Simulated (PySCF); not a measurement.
Si(H)(Me)2(Cl) (C2H7ClSi), SMILES C[SiH](C)Cl. Atoms are numbered in the order given.

```xyz
11

Si    -0.3823    -0.4169     0.0000
C     -1.1698     0.2652     1.5500
C     -1.1698     0.2652    -1.5500
Cl     1.6375     0.1241     0.0000
H     -0.4258    -1.9086     0.0000
H     -2.2339    -0.0198     1.6015
H     -0.6694    -0.1189     2.4524
H     -1.1079     1.3650     1.5683
H     -0.6694    -0.1189    -2.4524
H     -2.2339    -0.0198    -1.6015
H     -1.1079     1.3650    -1.5683
```
Charge 0, spin multiplicity 1.

Geometry optimised at r2SCAN-D4/def2-SVP.

Two levels are set side by side: PBE/pcSseg-1 (PySCF) and PBE0/pcSseg-1 (PySCF). GIAO shifts against HCl (³⁵Cl), TMS (²⁹Si), TMS (¹H), TMS (¹³C) at the same level; non-relativistic, no solvent, atoms listed together averaged. Without spin–orbit terms, shifts of atoms bonded to Cl or Br come out too high at both levels. Differences are taken from unrounded values.

```
quantity                PBE0   PBE  PBE minus PBE0
----------------------  ----  ----  --------------
δ(²⁹Si) of Si1 (ppm)    22.1  23.6             1.5
δ(¹³C) of C2, C3 (ppm)   4.6   5.0             0.4
δ(³⁵Cl) of Cl4 (ppm)    -6.9   7.6            14.5
δ(¹H) of H5 (ppm)       5.46  5.66            0.20
```

Rough cost on one machine, each run with all the roots and properties that it gave: PBE0 against PBE within a factor of 2.
